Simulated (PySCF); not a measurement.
Isomers C$_{4}$H$_{11}$N$_{3}$Si$_{2}$:

A. SMILES C[SiH](C)n1ncc([SiH3])n1
B. `InChI=1S/C4H11N3Si2/c1-7(8)9-6-4-2-3-5/h4H,2,9H2,1,8H3/b6-4+`
C. `n1n([SiH](C)C)c([SiH3])cn1`

Spectrum 1. 1H NMR (400 MHz, computed): δ 7.98 (s, 1H), 5.66 (sept, 1H), 4.61 (s, 3H), 0.64 (d, 6H). 13C{1H} NMR (computed): δ 147.5 (CH), 133.4 (C), -0.4 (CH3).

Spectrum 2. 1H NMR (400 MHz, computed): δ 8.52 (t, 1H), 5.16 (s, 2H), 4.67 (s, 3H), 3.25 (d, 2H), 3.08 (s, 3H). 13C{1H} NMR (computed): δ 166.8 (CH), 118.9 (C), 33.5 (CH3), 32.9 (CH2).

Spectrum 3. 1H NMR (400 MHz, computed): δ 8.09 (s, 1H), 5.57 (sept, 1H), 4.56 (s, 3H), 0.61 (d, 6H). 13C{1H} NMR (computed): δ 149.6 (CH), 141.1 (C), -1.4 (CH3).

PySCF calculation with σ from GIAO-PBE0/pcSseg-1 and structure optimised with GFN2-xTB; no relativistic terms, rapidly exchanging positions averaged, a single conformation, in vacuum.

References, each an isolated molecule treated in the same way: 1H and 13C against TMS. Where no couplings were computed, multiplicities follow the n + 1 count of equivalent neighbours, and m marks all less simple cases (inequivalent or close neighbours, rings, F or P nearby). Shifts are as computed. Against solution values, carbons near 30 ppm lie about +3 ppm off and those near 130 ppm about +5 ppm. Of 1309 compounds with measured shifts, 239 miss one by over three times the rms of a fit or turn the order of signals round; such compounds aren't used in these exercises.

Q: Which spectrum belongs to which compound?

A: 1–C, 2–B, 3–A.

- Spectrum 1 (C): 3 13C signals; δC 147.5 is an aromatic CH next to a ring nitrogen; δC -0.4 is a methyl carbon bonded to Si.
- Spectrum 2 (B): 4 13C signals; δC 118.9 is a nitrile carbon; δC 33.5 is a methyl carbon bonded to N.
- Spectrum 3 (A): 3 13C signals; δC 149.6 is an aromatic CH next to a ring nitrogen; δC -1.4 is a methyl carbon bonded to Si.

Time and hardware: 3 timed runs behind this (PBE0/pcSseg-1 NMR shielding; inputs of 20 atoms) needed 1.7 to 2 min of wall time each, on one thread of Arm Neoverse N1 (where recorded). Some hosts were shared with other jobs.
